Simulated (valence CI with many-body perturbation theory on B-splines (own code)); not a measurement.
## Ac LVII in brief

Computed by configuration interaction combined with many-body perturbation theory (CI+MBPT): five valence electrons over a frozen Dirac-Fock core [Ar] 3d10, a basis of 9 s, 9 p, 8 d, 6 f, 3 g, 1 h functions for each j, with the one-electron correlation potential Σ1, the two-electron term Σ2, the three-electron term Σ3, Breit, model QED; selected CI, second order for the rest, scaled by the run's own slope (own B-spline code, finite nucleus).

The last digits are not significant, and no measured levels were compared; by estimate large intervals hold to a few tenths of a per cent, small ones and those within an open d or f shell to about a per cent. Among the levels kept, up to 620 cm⁻¹ of a level comes from second order outside the variational space, and about a tenth of that is noise between levels of different J, which matters for small intervals.

Levels are named by their leading jj configuration (3d3/2^4 stands for four electrons in 3d with j = 3/2), which in mixed levels can hold well under half, so a name can repeat and another be missing.

Rates and lifetimes use the calculated energies. Strong lines usually hold to 10 to 20 %, long lifetimes can be off by a factor of two.

What is the ground level?

(4s^2 4p1/2^2 4p3/2) J=3/2, composition 48 % 4s2.4p3 2P° + 27 % 4s2.4p3 2D° + 24 % 4s2.4p3 4S°, g = 1.342.

How well does LS coupling describe the low levels?

Among the lowest 20 levels the leading LS term, summed over configurations, holds 55 % on average. For single configurations the figures are 54 % in LS and 97 % in jj coupling. Terms mix most in the J = 5/2 level at 2190.6 × 10³ cm⁻¹, where the leading one holds 34 %.

Where does the other parity begin?

At (4s^2 4p1/2^2 4d3/2) J=3/2, 1684.2 × 10³ cm⁻¹.

Among levels below 5054.5 × 10³ cm⁻¹, which E1 lines absorb most strongly from the ground level?

to (4s^2 4p1/2 4p3/2 4d3/2) J=5/2 at 2.562 nm, f = 0.789; to (4s^2 4p1/2 4p3/2 4d3/2) J=3/2 at 2.549 nm, f = 0.713; to (4s 4p1/2^2 4p3/2^2) J=3/2 at 3.011 nm, f = 0.304.

Name the longest-lived excited levels whose lifetime is computed, and their main decay.

(4s^2 4p1/2 4p3/2 4d5/2) J=9/2 at 4183.4 × 10³ cm⁻¹ lives 147 ns, mostly by E2 to (4s^2 4p1/2^2 4d5/2) J=5/2; (4s^2 4p1/2 4p3/2^2) J=5/2 at 2072.1 × 10³ cm⁻¹ lives 24.2 ns, mostly by M1 to (4s^2 4p1/2^2 4p3/2) J=3/2; (4s^2 4p1/2 4p3/2^2) J=1/2 at 2144.9 × 10³ cm⁻¹ lives 10.8 ns, mostly by M1 to (4s^2 4p1/2^2 4p3/2) J=3/2.

What is the ionisation energy?

3481.6 eV; NIST lists 3479 ± 5 eV (theoretical).

What are the static dipole polarisabilities of the lowest levels?

(4s^2 4p1/2^2 4p3/2) J=3/2 0.0123 (tensor 0.00069) bohr³, of which the core gives 0.000823.

The calculation behind this took 74 s of wall time on one thread of Arm Neoverse V1. The host was shared with other jobs, which can slow a run.
